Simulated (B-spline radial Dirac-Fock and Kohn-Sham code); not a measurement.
# Binding energies of Cf⁴⁺

System: the Cf⁴⁺ ion, configuration [Rn] 5f8, inside a Watson sphere of charge -4 and radius 2.7 Å (a model of the Madelung potential; inside it an electron's potential energy is raised by 21.3 eV); nuclear rms radius 5.8435 fm (A = 251).

Calculated with a radial finite-basis atomic code, using Dirac-Fock energy differences between relaxed states, corrected for Breit and QED terms. No correlation. Energies are counted from the vacuum level.

All terms are in eV, carry their sign (relaxation lowers the binding energy) and add up to the binding energy; ⟨r⟩ is the mean radius of the orbital in the initial state.

```
  subshell  −ε (Koopmans)  relaxation    Breit  self-energy  vacuum polarisation  binding energy  ⟨r⟩ (bohr)
    K (1s)       136001.3     -110.68  -599.99      -443.74               122.10        134969.0       0.012
   L1 (2s)        26252.7      -66.16   -77.04       -75.91                20.38         26053.9       0.051
L2 (2p1/2)        25348.4      -72.50  -127.69        -9.20                 3.03         25142.0       0.041
L3 (2p3/2)        20077.2      -65.02   -64.49        -7.08                -0.58         19940.0       0.052
   M1 (3s)         6870.0      -37.83   -15.66       -17.85                 4.82          6803.5       0.133
M2 (3p1/2)         6457.1      -39.62   -26.32        -2.65                 0.80          6389.3       0.125
M3 (3p3/2)         5211.1      -35.49   -12.40        -1.93                -0.18          5161.1       0.145
M4 (3d3/2)         4570.9      -39.47   -11.33         1.06                -0.21               ?       0.125
M5 (3d5/2)         4329.6      -38.16    -7.51         0.46                -0.19          4284.2       0.130
   N1 (4s)         1881.2      -18.06    -3.73        -4.86                 1.33          1855.8       0.289
N2 (4p1/2)         1690.0      -18.31    -6.39        -0.63                 0.21          1664.9       0.286
N3 (4p3/2)         1350.9      -16.14    -2.56        -0.45                -0.06          1331.7       0.323
N4 (4d3/2)         1049.1      -16.57    -1.99         0.32                -0.07          1030.8       0.317
N5 (4d5/2)          987.9      -15.96    -1.05         0.17                -0.06           971.0       0.328
N6 (4f5/2)          589.9      -17.11    -0.14         0.30                -0.05           572.9       0.313
N7 (4f7/2)          573.4      -16.77     0.29         0.24                -0.05           557.1       0.318
   O1 (5s)          465.1       -7.35    -0.87        -1.26                 0.35           456.0       0.593
O2 (5p1/2)          385.0       -7.04    -1.46        -0.13                 0.05           376.5       0.613
O3 (5p3/2)          299.4       -5.84    -0.48        -0.08                -0.02           293.0       0.689
O4 (5d3/2)          179.0       -5.06    -0.26         0.09                -0.02           173.8       0.758
O5 (5d5/2)          165.9       -4.72    -0.07         0.06                -0.02           161.1       0.785
 O6,7 (5f)          35.49       -2.64     0.12         0.05                -0.01           33.02       1.082
   P1 (6s)          90.16       -1.29    -0.17        -0.27                 0.08           88.50       1.291
P2 (6p1/2)          62.97       -1.12    -0.26        -0.02                 0.01           61.58       1.404
P3 (6p3/2)          46.78       -0.71    -0.07        -0.01                -0.01           45.99       1.613
```

**Question.** Which binding energy belongs in the row of M4 (3d3/2)?

**Answer.** 4521.0 eV, the sum of the terms in that row (to rounding).

For the deepest level, K (1s), the Breit terms make up -0.445 % of the binding energy, QED -0.238 % and orbital relaxation -0.082 %.

Spin-orbit splittings: 2p 5202.0 eV, 3p 1228.2 eV, 3d 236.8 eV, 4p 333.2 eV, 4d 59.80 eV, 4f 15.85 eV, 5p 83.49 eV, 5d 12.65 eV.
